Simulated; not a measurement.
# Relative stability

The two ends of one reaction step of CH5NOSi, closed shell (PBE0-D4/def2-TZVP).

A:

```xyz
9
angstrom
H -1.7744 -0.2478 -0.9317
Si 0.9020 -0.6722 -1.2205
C -0.2557 -0.0827 0.1468
N 0.0815 0.1793 1.4001
O -1.5781 -0.0904 -0.0001
H 2.0290 0.2756 -0.8834
H 0.1628 0.1220 -2.2794
H 1.0518 0.2279 1.6514
H -0.6188 0.2885 2.1167
```

B:

| atom | x (Å) | y (Å) | z (Å) |
| --- | --- | --- | --- |
| H1 | -0.7933 | -0.3039 | -2.1926 |
| Si2 | 0.3122 | -0.3625 | -1.2079 |
| C3 | -0.4672 | -0.2774 | 0.5479 |
| N4 | -0.1122 | 0.7390 | 1.3690 |
| O5 | -1.2593 | -1.1410 | 0.8725 |
| H6 | 1.0365 | -1.6505 | -1.3151 |
| H7 | 1.2573 | 0.7647 | -1.4489 |
| H8 | 0.5437 | 1.4429 | 1.0838 |
| H9 | -0.5177 | 0.7887 | 2.2913 |

Program: an electronic-structure code. Basis: def2-TZVPP. Cores are frozen in the correlated methods. B3LYP uses VWN-RPA correlation.

Question: Which structure is lower at CCSD(T), and by how much? (To be estimated.)

Answer: Computed: B, by 1.461 eV (electronic energy, against the other). By their contacts, A is CH₅NOSi ([NH2][C]([OH])[SiH2]) and B is CH₅NOSi ([NH2][C]([O])[SiH3]).

All methods give the same order:

| method | E(B) − E(A) (eV) |
| --- | --- |
| SPW92 | -1.095 |
| PBE-D4 | -1.278 |
| BLYP-D4 | -1.387 |
| r2SCAN-D4 | -1.356 |
| B97M-V | -1.275 |
| PBE0-D4 | -1.327 |
| B3LYP-D4 | -1.421 |
| r2SCAN0-D4 | -1.376 |
| BHLYP-D4 | -1.491 |
| CAM-B3LYP-D4 | -1.492 |
| wB97X-V | -1.541 |
| wB97M-V | -1.395 |
| B2PLYP | -1.512 |
| PBE-QIDH | -1.463 |
| RPA on PBE | -1.441 |
| HF | -1.656 |
| MP2 | -1.610 |
| CCSD | -1.486 |
| CCSD(T) | -1.461 |

No T1 diagnostic of these runs exceeds 0.020.

Labels in which every atom is bracketed show which atoms are joined, not bond orders.

For scale, one of the runs: CCSD(T)/def2-TZVPP, 205 basis functions, launched by `dft run in.yaml --threads 4 --pin off --events-out ev --progress --plain --max-ram 9574MiB`. Hardware: 4 CPU threads of an Arm Neoverse V2, shared host. Wall time 46 s; peak host memory 2.7 GiB.
